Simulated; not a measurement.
Values are calculated unless marked as measured or tabulated.
All-electron atom: Gd in [Xe] 4f7 5d1 6s2.

Level of theory: scalar-relativistic Kohn-Sham, LDA (Slater exchange, Perdew-Wang correlation), spin-unpolarised, spherical densities, point nucleus (a radial shooting solver on a logarithmic mesh with Libxc functionals).

Energy parts (hartree):
part                       energy
total                 -11263.5662
kinetic                12092.8718
electron-nucleus      -27483.8392
Hartree                 4368.3439
exchange-correlation    -240.9427

Orbitals (lengths in bohr, moments of r in powers of bohr; <r^-3> diverges for s and p1/2):
orbital  occ.  eigenvalue (hartree)  <r^-3>
1s          2             -1839.583       -
2s          2             -303.7808       -
2p          6             -270.4469   11420
3s          2             -67.32652       -
3p          6             -57.00042    2394
3d         10             -43.33965   323.1
4s          2             -13.54158       -
4p          6             -10.13558   537.0
4d         10              -5.42332   60.57
4f          7              -0.32719   8.115
5s          2              -1.83279       -
5p          6              -1.00567   73.79
5d          1              -0.09886   2.891
6s          2              -0.15689       -

The highest occupied level is 5d at -2.690 eV. The density falls to 0.001 e/bohr^3 at r = 5.22 bohr.

Timing: the run behind this took 0.21 s on one thread (processor not recorded).
